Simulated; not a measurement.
## Abstraction of H: SnH3(SeH) + Ge(SH)3 → SnH2(SeH) + GeH(SH)3

Species: SnH3(SeH), singlet; Ge(SH)3, doublet; SnH2(SeH), doublet; GeH(SH)3, singlet. A radical takes H: the energy is the difference in strength between the Sn–H bond broken and the Ge–H bond made.

Shapes, held fixed at every level: PBE0-D4/def2-TZVP. Flexible molecules stand in one conformer, not always the lowest. Programs: an electronic-structure code. Electronic energies: no zero-point or thermal term.

Task: Estimate ΔE of this reaction.

Result: The highest level, CCSD(T)/def2-TZVPP, gives ΔE = -25.0 kJ/mol; the levels span -30.1 to -14.2. The column of differences is taken from that level and isn't an error. No measured value is set beside it here. Open shells run unrestricted. For atoms past krypton def2 sets carry core potentials with scalar relativity. Relativity is left out for Ge, Se. Outer-core shells of Ge, Se, Sn are correlated, in sets that cover them unevenly. Core time is wall time times threads, on shared x86 and Arm servers, and rough.

```csv
level,kind,ΔE (kJ/mol),less CCSD(T)/def2-TZVPP,core time (sum over the molecules)
HF/def2-TZVPP,Hartree–Fock,-30.1,-5.1,–
PBE-D4/def2-TZVPP,GGA,-14.2,+10.8,25 s
r2SCAN-D4/def2-TZVPP,meta-GGA,-19.8,+5.2,48 s
B3LYP-D4/def2-TZVPP,global hybrid,-16.3,+8.7,48 s
PBE0-D4/def2-TZVPP,global hybrid,-20.1,+4.9,38 s
wB97M-V/def2-TZVPP,range-separated hybrid,-21.5,+3.5,1.9 min
B2PLYP/def2-TZVPP,double hybrid,-20.2,+4.8,52 s
CCSD(T)/def2-TZVPP,coupled cluster or CI,-25.0,0.0,7.7 min
```

Time and hardware: 31 timed runs behind this (inputs of 5 to 8 atoms) took 1.1 to 92 s of wall time each (median 4.6 s), on 2 to 4 threads of AMD EPYC 7R13 or Arm Neoverse V2 (where recorded), plus one NVIDIA H100 GPU for one of the runs. Some hosts and some GPUs were shared with other jobs. The program was a development build.
